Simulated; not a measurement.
Ideal-gas functions of `[OH][In]([F])[SH]` at 800 K and 1 bar, from a frequency run at PBE0-D4/def2-TZVP.

Molar mass 183.9 g/mol, point group Cs (symmetry number 1), electronic degeneracy 1, moments of inertia 98.852, 217.773, 316.625 u Å². Harmonic wavenumbers (cm⁻¹, unscaled): 90, 128, 137, 197, 264, 361, 602, 619, 697, 827, 2708, 3889.

Use S(trans) = R[1.5 ln M + 2.5 ln T − 1.1517]; rotational temperatures θ = 24.2544 K / I; S(rot) = R[ln(√π/σ · √(T³/θAθBθC)) + 1.5]; for each mode x = 1.438777 ν̃/T, S = R[x/(eˣ − 1) − ln(1 − e⁻ˣ)] and H = RT x/(eˣ − 1); 1 cm⁻¹ = 0.0119627 kJ/mol; R = 8.31446 J/(mol·K).

Task: By hand: the entropy, in J/(mol·K).

Result: Translation 194.4. Rotation: θ = 0.2454, 0.1114, 0.0766 K, giving 126.2. Vibration, mode by mode: 23.46, 20.54, 19.98, 16.99, 14.59, 12.05, 8.05, 7.84, 6.96, 5.74, 0.38, 0.06, in all 136.6. Electronic 0.0. Sum 457.2 J/(mol·K).

Task: By hand: H − E and G − E in kJ/mol, counted from the electronic energy.

Result: Zero-point energy ½ × 10519 × 0.0119627 = 62.9; thermal vibration 47.2; translation, rotation and pV give 4 RT = 26.6. H − E = 136.7 kJ/mol, and G − E = 136.7 − 800 × 457.2/1000 = -229.1 kJ/mol.

Vibration gives 30 % of the entropy, 64.0 J/(mol·K) of it from the modes under 150 cm⁻¹: soft modes count most, and the harmonic formula is weakest for them. The sum counts one conformer and one mirror image; others add a mixing term.

Wall times of runs on this molecule (6 atoms): PBE0-D4/def2-TZVP relaxation, 49 s; PBE0-D4/def2-TZVP vibrational analysis, 3.1 min. They ran on 2 threads (processor not recorded). The program was a development build.
